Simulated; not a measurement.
Rb II, configuration [Kr] (the NIST ground configuration).

Method: scalar-relativistic Kohn-Sham, SCAN, spin-polarised, spherical densities, finite nucleus; meta-GGA in the generalised Kohn-Sham scheme; Fermi nuclear charge, rms radius 4.2036 fm; computed with a radial shooting solver on a logarithmic mesh with Libxc functionals.

Energy parts (Ry):
part                        energy
total                  -5963.57133
kinetic                 6107.83047
electron-nucleus      -14356.26832
Hartree                 2487.40386
exchange-correlation    -202.53733

Orbitals (lengths in bohr, moments of r in powers of bohr; <r^-3> diverges for s and p1/2; r(90%) holds 90 % of the orbital's charge):
| orbital | occ. | eigenvalue (Ry) | <r> | r(90%) | <r^-3> | <1/r> |
|---|---|---|---|---|---|---|
| 1s | 2 | -1108.115 | 0.04030 | 0.0721 | - | 37.87 |
| 2s | 2 | -149.2165 | 0.1777 | 0.275 | - | 8.449 |
| 2p | 6 | -132.1272 | 0.1551 | 0.253 | 1644 | 8.240 |
| 3s | 2 | -22.84958 | 0.5093 | 0.756 | - | 2.815 |
| 3p | 6 | -17.30285 | 0.5180 | 0.787 | 249.6 | 2.657 |
| 3d | 10 | -8.18496 | 0.5252 | 0.855 | 30.86 | 2.389 |
| 4s | 2 | -2.85046 | 1.460 | 2.16 | - | 0.9138 |
| 4p | 6 | -1.63042 | 1.707 | 2.58 | 24.15 | 0.7728 |

The highest occupied level is 4p at -22.183 eV. The density falls to 0.001 e/bohr^3 at r = 3.61 bohr. For comparison, the ionisation energy in NIST's Atomic Spectra Database is 27.290 eV (measured). In exact Kohn-Sham theory the highest level is minus the ionisation energy, but local and semilocal functionals leave it too shallow, through self-interaction and a potential that decays too fast; potentials with the right tail come closer. The electron density at the nucleus is 5.575e+04 e/bohr^3 (large components only). Summed over all electrons, <r^2> = 31.17 bohr^2, which gives a Langevin (diamagnetic) susceptibility term of -24.7 x 10^-6 cm^3/mol.

The calculation behind this took 0.25 s of wall time on one thread (processor not recorded).
